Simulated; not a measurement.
Total energies of B(SeMe2)H3 (C2H9BSe) from the program at PBE0-D4/def2-TZVPD, gas phase (1 Eh = 27.2114 eV = 2625.5 kJ/mol). The reference geometry is relaxed at PBE0-D4/def2-SVP.

| state | geometry | energy (Eh) |
| --- | --- | --- |
| charge 0 singlet | reference | -2507.63515 |
| charge -1 doublet | reference | -2507.61367 |
| free B atom (doublet) | – | -24.61833 |
| free Se atom (triplet) | – | -2401.20542 |
| free C atom (triplet) | – | -37.80543 |
| free H atom (doublet) | – | -0.50104 |

(1) Work out the vertical electron affinity, to the doublet.

(2) What is the binding energy per atom against free atoms?

(1) E(charge 0 singlet) − E(charge -1 doublet) = -2507.63515 − (-2507.61367) = -0.02148 Eh = -0.58 eV; negative, so the extra electron isn't bound.

(2) Atoms: 1 × (-24.61833) + 1 × (-2401.20542) + 2 × (-37.80543) + 9 × (-0.50104) = -2505.94397 Eh. Binding: -2505.94397 − (-2507.63515) = 1.69118 Eh = 46.02 eV, or 3.54 eV for each of 13 atoms (no zero-point energy, no counterpoise term).

At PBE0-D4/def2-TZVPD the highest occupied level of the charge -1 doublet lies above zero (up to 1.64 eV). By energy differences it is unbound by 0.58 eV (vertical, to the charge 0 singlet, at PBE0-D4/def2-TZVPD) and held by the finite basis.

Time and hardware: of two timed runs behind this (PBE0-D4/def2-TZVPD single point; inputs of 13 atoms), the shorter needed 3.8 s of wall time and the longer 22 s, on 4 threads of Arm Neoverse V2. Launch command: `dft run in.yaml --threads 4 --pin off --events-out ev --progress --plain --max-ram 3916MiB`. The hosts were shared with other jobs. The program was a development build.
